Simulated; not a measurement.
cis-[Fe(NCS)2(en)2]+ (C6H16FeN6S2⁺). Total charge 1; quartet. Geometry r2SCAN-D4/def2-SVP; atoms count from 1.

Cartesian coordinates in Å:
```
Fe 0.0379 0.3716 0.0105
N 0.6738 1.6213 -1.2536
C 0.8102 2.8105 -1.4351
S 1.0429 4.3435 -1.7460
N -0.3234 1.6687 1.3358
C -0.1878 2.8537 1.5474
S -0.0655 4.3907 1.8953
N 0.6869 -1.1232 -1.3532
C 2.1675 -1.1696 -1.3332
C 2.6464 -1.2370 0.1062
N 2.0718 -0.0985 0.8377
H 0.3037 -2.0660 -1.2377
H 0.3749 -0.7924 -2.2701
H 2.5606 -2.0174 -1.9186
H 2.5231 -0.2394 -1.8034
H 2.2943 -2.1684 0.5833
H 3.7498 -1.2607 0.1356
H 2.5582 0.7693 0.5926
H 2.1813 -0.2009 1.8485
N -2.0452 0.3833 -0.8259
C -2.8517 -0.6397 -0.1445
C -2.3768 -0.7410 1.2940
N -0.9204 -1.0113 1.3087
H -2.3365 1.3223 -0.5373
H -2.1705 0.3543 -1.8396
H -3.9349 -0.4279 -0.1700
H -2.7023 -1.6019 -0.6651
H -2.5285 0.2213 1.8076
H -2.9437 -1.5115 1.8426
H -0.7461 -2.0079 1.1491
H -0.5498 -0.7958 2.2382
```

Single mean-field runs in def2-TZVP are fitted with def2-universal-jkfit. The charge 1 quartet is spin-contaminated (final ⟨S²⟩ up to 4.00, 3.75 for a pure state). The name describes the sextet; other states may take another shape. At PBE0-D4/def2-TZVP a sextet of charge 1 lies 0.61 eV below the quartet, each at its own geometry.

Estimate the Mulliken populations of the heavy atoms from the PBE0/def2-TZVP orbitals of the program.


| atom | charge (e) | spin (α − β) | d electrons |
| --- | --- | --- | --- |
| Fe1 | 0.42 | 3.14 | 6.37 |
| N2 | -0.24 | -0.09 | – |
| C3 | 0.06 | 0.06 | – |
| S4 | -0.09 | -0.08 | – |
| N5 | -0.25 | -0.09 | – |
| C6 | 0.06 | 0.06 | – |
| S7 | -0.09 | -0.08 | – |
| N8 | -0.38 | -0.02 | – |
| C9 | -0.18 | 0.00 | – |
| C10 | -0.18 | 0.00 | – |
| N11 | -0.44 | 0.05 | – |
| N20 | -0.44 | 0.05 | – |
| C21 | -0.18 | 0.00 | – |
| C22 | -0.19 | 0.00 | – |
| N23 | -0.38 | -0.02 | – |
Mulliken values depend strongly on the basis.

Where does the spin sit?

Summed by element: Fe 3.14, N -0.12, C 0.13, S -0.16, H 0.01, of 3 unpaired in all. Largest on single atoms: Fe1 3.14, N5 -0.09, N2 -0.09.

And the Mayer bond orders between heavy atoms (over 0.3)?

Fe1–N2 0.75 (1.89 Å); Fe1–N5 0.74 (1.89 Å); Fe1–N8 0.46 (2.12 Å); Fe1–N11 0.38 (2.25 Å); Fe1–N20 0.38 (2.24 Å); Fe1–N23 0.46 (2.13 Å); N2–C3 2.14 (1.21 Å); C3–S4 2.04 (1.58 Å); N5–C6 2.14 (1.21 Å); C6–S7 2.04 (1.58 Å); N8–C9 0.95 (1.48 Å); C9–C10 1.01 (1.52 Å); C10–N11 0.97 (1.47 Å); N20–C21 0.97 (1.47 Å); C21–C22 1.01 (1.52 Å); C22–N23 0.95 (1.48 Å).
